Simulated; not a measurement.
System: C$_{3}$H$_{5}$Cl, charge 0, singlet. C3H5Cl (SMILES C/C=C/Cl).
B3LYP-D3(BJ)/def2-TZVP minimum from the program:
```
C
C 1 1.3231
H 2 1.0812 1 123.80
H 1 1.0847 2 119.00 3 180.00
C 1 1.4957 4 117.58 2 -180.00
H 5 1.0904 1 111.68 4 180.00
H 5 1.0934 6 108.21 1 -122.25
H 5 1.0934 6 108.21 7 -115.50
Cl 2 1.7403 3 112.81 1 180.00
```

Atomisation energy term by term, kcal/mol (programs: the program). Open shells are spin-unrestricted; no spin-orbit coupling. Cores are frozen in correlated methods. Rows without X2C or -DK are non-relativistic. CBS(X,Y): correlation extrapolated as X^-3, Hartree-Fock from the larger set. A bracket is a step between two methods taken in the basis named. '+ core + X2C': CCSD(T) terms for core correlation (cc-pwCVTZ, 1s frozen past Ne) and scalar relativity (cc-pVTZ-DK). For partners of very few electrons the exact lower level stands in for a higher one.

```csv
term,basis,kcal/mol
Hartree-Fock,cc-pV(Q+d)Z,625.61
CCSD correlation,"CBS(cc-pV(T+d)Z,cc-pV(Q+d)Z)",198.71
(T),"CBS(cc-pV(T+d)Z,cc-pV(Q+d)Z)",14.44
CCSDT(Q) - CCSD(T),cc-pV(D+d)Z,0.56
core correlation,cc-pwCVTZ,3.62
scalar relativity,"X2C, cc-pVTZ-DK",-0.74
minus zero-point energy,"B3LYP-D3(BJ)/def2-TZVP, harmonic",-44.39
sum: D0,,797.8
```
